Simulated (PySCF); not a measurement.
**Telling isomers of C₅H₂F₄O₂ apart by NMR**

PySCF 2.14.0 with density-fitted response routines calculation with GFN2-xTB geometry and NMR shieldings at PBE0/pcSseg-1/GIAO; fast rotation and ring inversion assumed for equivalent nuclei, isolated molecule, non-relativistic Hamiltonian, a single conformation.

δ = σ(ref) − σ, references computed at the same level: 1H and 13C vs TMS. Splittings of carbon signals by F and P are missing where no couplings were computed. Where no couplings were computed, multiplicities follow the n + 1 count of equivalent neighbours, and m marks all less simple cases (inequivalent or close neighbours, rings, F or P nearby). Shifts are as computed. Against solution values, carbons near 30 ppm lie about +3 ppm off and those near 130 ppm about +5 ppm. Of 1211 compounds with measured shifts, 218 miss one by over three times the rms of a fit or turn the order of signals round; such compounds aren't used in these exercises.

(1) Tabulate the signals of `O=C1O[C@@H](C(F)(F)F)C=C1F`, `FC1=C(C(F)(F)F)OC=CO1`, `FC1=COC=C(C(F)(F)F)O1` and their relative energies.

(2) What is the quickest way to tell O=C1O[C@@H](C(F)(F)F)C=C1F from FC1=C(C(F)(F)F)OC=CO1?

(3) What is the quickest way to tell O=C1O[C@@H](C(F)(F)F)C=C1F from FC1=COC=C(C(F)(F)F)O1?

(4) What is the quickest way to tell FC1=C(C(F)(F)F)OC=CO1 from FC1=COC=C(C(F)(F)F)O1?

## Answers

(1) 
```tsv
SMILES	carbon types	δC	δH	E rel. (kcal/mol)
O=C1O[C@@H](C(F)(F)F)C=C1F	3×C 2×CH	166.1, 165.1, 131.1, 126.9, 77.3	6.75 (m, 1H), 5.23 (m, 1H)	0.0
FC1=C(C(F)(F)F)OC=CO1	3×C 2×CH	164.6, 136.7, 132.4, 129.3, 116.6	5.75 (m, 1H), 5.74 (m, 1H)	43.6
FC1=COC=C(C(F)(F)F)O1	3×C 2×CH	167.0, 138.7, 135.7, 128.7, 113.5	6.31 (m, 1H), 5.92 (m, 1H)	42.0
```

Energies are electronic energies at PBE0/pcSseg-1 on these geometries, without zero-point or thermal terms, each for the one conformer computed, which needn't be the lowest.

(2) Both give the same number of carbon signals, with the same numbers of each carbon type, so the positions decide. The first has an allylic sp3 CH bonded to O at 77.3 ppm, the second an alkene carbon bearing oxygen (C) at 116.6 ppm. Their most deshielded carbons lie at 166.1 and 164.6 ppm. In the proton spectra the most deshielded non-exchanging signals are 6.75 (m, 1H) and 5.75 (m, 1H).

(3) Both give the same number of carbon signals, with the same numbers of each carbon type, so the positions decide. The first has an allylic sp3 CH bonded to O at 77.3 ppm, the second an alkene carbon bearing oxygen (CH) at 113.5 ppm. Their most deshielded carbons lie at 166.1 and 167.0 ppm. In the proton spectra the most deshielded non-exchanging signals are 6.75 (m, 1H) and 6.31 (m, 1H).

(4) Both give the same number of carbon signals, with the same numbers of each carbon type, so the positions decide. The first has an alkene carbon bearing oxygen (C) at 116.6 ppm, the second an alkene carbon bearing oxygen (CH) at 113.5 ppm. Their most deshielded carbons lie at 164.6 and 167.0 ppm. In the proton spectra the most deshielded non-exchanging signals are 5.75 (m, 1H) and 6.31 (m, 1H).

Time and hardware: 3 timed runs behind this (PBE0/pcSseg-1 NMR shielding; inputs of 13 atoms) needed 30 to 54 s of wall time each, on one thread of various Arm Neoverse processors. The hosts were shared, so the times are rough.
